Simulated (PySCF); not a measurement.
C$_{2}$H$_{10}$Al$_{2}$, singlet, geometry from GFN2-xTB (such geometries of metal compounds can be far from the true shape); CCSD(T)/STO-3G in PySCF.

The PySCF input:
```python
from pyscf import gto, scf, cc

mol = gto.M(
    atom='''
Al    1.28736537   -0.01642584    0.22825477
Al   -1.29083694    0.01525372    0.20781473
C     0.02296813    1.65687461   -0.32912975
H     0.89539828    2.29703449   -0.10511443
H    -0.83691170    2.31832018   -0.11884823
H     0.03035899    1.54625732   -1.43281829
H     1.69750573   -0.02562045    1.72313156
H     2.40877121   -0.02718069   -0.84858799
C    -0.01765425   -1.65508046   -0.33835543
H    -0.89351296   -2.29639794   -0.13170284
H     0.83879701   -2.31768363   -0.11796905
H    -0.00747711   -1.53853160   -1.44141118
H    -1.72472561    0.01643009    1.69600003
H    -2.39495672    0.03184494   -0.88667205
''',
    basis='sto-3g',
    verbose=4,
)

mf = scf.RHF(mol)
mf.kernel()

mycc = cc.CCSD(mf)
mycc.kernel()
et = mycc.ccsd_t()
print('E(CCSD(T)) = %.10f' % (mycc.e_tot + et))
```

Task: Predict the main parts of the log of this PySCF run.

Result: 
```
PySCF version 2.14.0

[INPUT] verbose = 4
[INPUT] num. atoms = 14
[INPUT] num. electrons = 48
[INPUT] charge = 0
[INPUT] spin (= nelec alpha-beta = 2S) = 0
[INPUT] symmetry False subgroup None
[INPUT] Mole.unit = angstrom
[INPUT] Symbol           X                Y                Z      unit          X                Y                Z       unit  Magmom
[INPUT]  1 Al     1.287365370000  -0.016425840000   0.228254770000 AA    2.432767971549  -0.031040338966   0.431339001926 Bohr   0.0
[INPUT]  2 Al    -1.290836940000   0.015253720000   0.207814730000 AA   -2.439328288072   0.028825353181   0.392712924350 Bohr   0.0
[INPUT]  3 C      0.022968130000   1.656874610000  -0.329129750000 AA    0.043403475293   3.131039235646  -0.621965086947 Bohr   0.0
[INPUT]  4 H      0.895398280000   2.297034490000  -0.105114430000 AA    1.692057521607   4.340766084780  -0.198637484440 Bohr   0.0
[INPUT]  5 H     -0.836911700000   2.318320180000  -0.118848230000 AA   -1.581533903444   4.380990209252  -0.224590605089 Bohr   0.0
[INPUT]  6 H      0.030358990000   1.546257320000  -1.432818290000 AA    0.057370176518   2.922002852904  -2.707634154368 Bohr   0.0
[INPUT]  7 H      1.697505730000  -0.025620450000   1.723131560000 AA    3.207820924580  -0.048415633688   3.256246724995 Bohr   0.0
[INPUT]  8 H      2.408771210000  -0.027180690000  -0.848587990000 AA    4.551917883637  -0.051364059977  -1.603598893695 Bohr   0.0
[INPUT]  9 C     -0.017654250000  -1.655080460000  -0.338355430000 AA   -0.033361697435  -3.127648783519  -0.639399095459 Bohr   0.0
[INPUT] 10 H     -0.893512960000  -2.296397940000  -0.131702840000 AA   -1.688494783149  -4.339563179615  -0.248882297427 Bohr   0.0
[INPUT] 11 H      0.838797010000  -2.317683630000  -0.117969050000 AA    1.585096623004  -4.379787304088  -0.222929195675 Bohr   0.0
[INPUT] 12 H     -0.007477110000  -1.538531600000  -1.441411180000 AA   -0.014129690103  -2.907403357989  -2.723872363086 Bohr   0.0
[INPUT] 13 H     -1.724725610000   0.016430090000   1.696000030000 AA   -3.259259042923   0.031048370302   3.204975563954 Bohr   0.0
[INPUT] 14 H     -2.394956720000   0.031844940000  -0.886672050000 AA   -4.525812280987   0.060178215053  -1.675567336807 Bohr   0.0

nuclear repulsion = 210.896521607881
number of shells = 26
number of NR pGTOs = 114
number of NR cGTOs = 38
basis = sto-3g
ecp = {}

******** <class 'pyscf.scf.hf.RHF'> ********
method = RHF
initial guess = minao
damping factor = 0
level_shift factor = 0
DIIS = <class 'pyscf.scf.diis.CDIIS'>
diis_start_cycle = 1
diis_space = 8
diis_damp = 0
SCF conv_tol = 1e-09
SCF conv_tol_grad = None
SCF max_cycles = 50
direct_scf = True
direct_scf_tol = 1e-13
Set gradient conv threshold to 3.16228e-05
Initial guess from minao.
init E= -558.359009666294
  HOMO = -0.291931249568869  LUMO = 0.182781049358853  gap/eV = 12.91758
cycle= 1 E= -558.59220201516  delta_E= -0.233  |g|= 0.245  |ddm|= 3.77
  HOMO = -0.32812046254943  LUMO = 0.348066729253101  gap/eV = 18.39999
cycle= 2 E= -558.623467406097  delta_E= -0.0313  |g|= 0.0588  |ddm|= 0.465
  HOMO = -0.338368122019934  LUMO = 0.350704292018352  gap/eV = 18.75062
cycle= 3 E= -558.625515049406  delta_E= -0.00205  |g|= 0.0124  |ddm|= 0.134
  HOMO = -0.339474640763917  LUMO = 0.352063758097656  gap/eV = 18.81772
cycle= 4 E= -558.625575428809  delta_E= -6.04e-05  |g|= 0.00135  |ddm|= 0.0218
  HOMO = -0.339399204251343  LUMO = 0.351650304761396  gap/eV = 18.80441
cycle= 5 E= -558.625576582698  delta_E= -1.15e-06  |g|= 0.000248  |ddm|= 0.00298
  HOMO = -0.339376537439027  LUMO = 0.351716876288763  gap/eV = 18.80561
cycle= 6 E= -558.625576623583  delta_E= -4.09e-08  |g|= 3.83e-05  |ddm|= 0.000599
  HOMO = -0.339383096211712  LUMO = 0.35171254111042  gap/eV = 18.80567
cycle= 7 E= -558.625576624653  delta_E= -1.07e-09  |g|= 4.28e-06  |ddm|= 9.89e-05
  HOMO = -0.339383017768959  LUMO = 0.351712350068547  gap/eV = 18.80566
cycle= 8 E= -558.625576624667  delta_E= -1.32e-11  |g|= 6.56e-07  |ddm|= 1.17e-05
  HOMO = -0.339383211201947  LUMO = 0.351712270474621  gap/eV = 18.80567
Extra cycle  E= -558.625576624668  delta_E= -1.25e-12  |g|= 1.8e-07  |ddm|= 1.25e-06
converged SCF energy = -558.625576624668

******** <class 'pyscf.cc.ccsd.CCSD'> ********
CC2 = 0
CCSD nocc = 24, nmo = 38
max_cycle = 50
direct = 0
conv_tol = 1e-07
conv_tol_normt = 1e-05
diis_space = 6
diis_start_cycle = 0
diis_start_energy_diff = 1e+09
Init t2, MP2 energy = -558.828649968623  E_corr(MP2) -0.203073343955319
Init E_corr(CCSD) = -0.203073343955339
cycle = 1  E_corr(CCSD) = -0.242354028981331  dE = -0.039280685  norm(t1,t2) = 0.0614459
cycle = 2  E_corr(CCSD) = -0.256012046567352  dE = -0.0136580176  norm(t1,t2) = 0.0230102
cycle = 3  E_corr(CCSD) = -0.263889464721451  dE = -0.00787741815  norm(t1,t2) = 0.00908474
cycle = 4  E_corr(CCSD) = -0.264076065287241  dE = -0.000186600566  norm(t1,t2) = 0.00106805
cycle = 5  E_corr(CCSD) = -0.264052184084504  dE = 2.38812027e-05  norm(t1,t2) = 0.000312599
cycle = 6  E_corr(CCSD) = -0.264056416623045  dE = -4.23253854e-06  norm(t1,t2) = 6.01903e-05
cycle = 7  E_corr(CCSD) = -0.264057360322568  dE = -9.43699523e-07  norm(t1,t2) = 1.54446e-05
cycle = 8  E_corr(CCSD) = -0.264057189524545  dE = 1.70798023e-07  norm(t1,t2) = 4.93264e-06
cycle = 9  E_corr(CCSD) = -0.264057140065528  dE = 4.9459017e-08  norm(t1,t2) = 1.69925e-06
CCSD converged
E(CCSD) = -558.8896337647334  E_corr = -0.2640571400655281
CCSD(T) correction = -0.00346774363274541
E(CCSD(T)) = -558.8931015084
```
